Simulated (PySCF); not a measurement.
C6H7O (SMILES [OH2+]c1ccccc1), charge +1, singlet, geometry from GFN2-xTB. Base run: CAMB3LYP/6-31G (PySCF).

Here is a job for PySCF.
```python
from pyscf import gto, scf, dft

mol = gto.M(
    atom='''
O     2.277576   -0.234248    0.286151
C     0.821764   -0.086476    0.086685
C     0.316861    1.179053   -0.120664
C    -1.057651    1.314480   -0.253616
C    -1.877561    0.199659   -0.180471
C    -1.337065   -1.059401    0.027038
C     0.035011   -1.215531    0.162438
H     2.577453   -1.128559    0.014877
H     2.766849    0.480543   -0.175361
H     0.962908    2.042058   -0.170170
H    -1.479754    2.293077   -0.415005
H    -2.944577    0.312767   -0.286055
H    -1.976289   -1.925454    0.083735
H     0.464645   -2.191153    0.330306
''',
    basis='6-31g',
    charge=1,
    spin=0,
    verbose=4,
)

mf = dft.RKS(mol)
mf.xc = 'camb3lyp'
mf.kernel()
```

Variants of this job, named by their change:

| change | ΔE vs base (mEh) | fitting functions |
|---|---|---|
| base | 0.000 | - |
| auxbasis = cc-pvtz-jkfit | -0.040 | 763 |
| auxbasis = def2-universal-jfit | [?] | [?] |
| auxbasis = cc-pvtz-ri | -0.586 | 777 |
| auxbasis = def2-svp-ri | [?] | [?] |
| auxbasis = def2-universal-jkfit | -0.076 | 653 |
| auxbasis = even-tempered beta=1.6 | [?] | [?] |
| auxbasis = cc-pvdz-jkfit | -0.011 | 651 |
| auxbasis = autoaux | -6.939 | 631 |
| auxbasis = cc-pvqz-jkfit | -0.036 | 1099 |

### Question
Some entries are withheld; supply them.

### Answer

- auxbasis = def2-universal-jfit, ΔE vs base (mEh): 0.179
- auxbasis = def2-universal-jfit, fitting functions: 420
- auxbasis = def2-svp-ri, ΔE vs base (mEh): -12.359
- auxbasis = def2-svp-ri, fitting functions: 434
- auxbasis = even-tempered beta=1.6, ΔE vs base (mEh): -6.307
- auxbasis = even-tempered beta=1.6, fitting functions: 855

A fitting set is made for a task (jfit for Coulomb, jkfit for Coulomb and exchange, ri for correlation) and for a family of orbital bases.
